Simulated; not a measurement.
Coupled-cluster diagnostics for Ag₂Cl₂⁺.

Geometry of the doublet (r2SCAN-D4/def2-SVP):

```xyz
4

Ag   -2.314   -2.073    0.252
Ag    0.789    0.684   -0.095
Cl   -1.330    0.079    0.754
Cl    2.856    1.310   -0.911
```

In the def2 sets Ag takes a core potential; there is no spin–orbit coupling. Correlated methods freeze 10 core orbitals; core or outer-core shells of Ag are correlated, in sets that lack core-valence functions. No other spin state of charge 1 was run. Another isomer (doublet) lies 0.32 eV lower at PBE0-D4/def2-TZVP; other spin states weren't run for this one.

Task: Estimate the CCSD(T) correlation energy, the shares of MP2 and (T), T1 and the reference's ⟨S²⟩ for: charge 1, doublet, own geometry in def2-SVP; and the rough time on 4 threads of Arm Neoverse N1 on a shared host.

Result: 
```
                          state     basis  correlation (eV)  MP2 share (%)  (T) share (%)     T1  ⟨S²⟩ (pure)  wall time
charge 1, doublet, own geometry  def2-SVP           -25.038           97.4            2.5  0.021  0.76 (0.75)       70 s
```
Customary marks for T1 are 0.02 (closed shells), 0.045 (open shells) and about 0.05 (3d metals). T1 exceeds 0.02 in 1 of 1 rows and 0.045 in 0; the higher it lies, the less the single-reference result can be trusted.
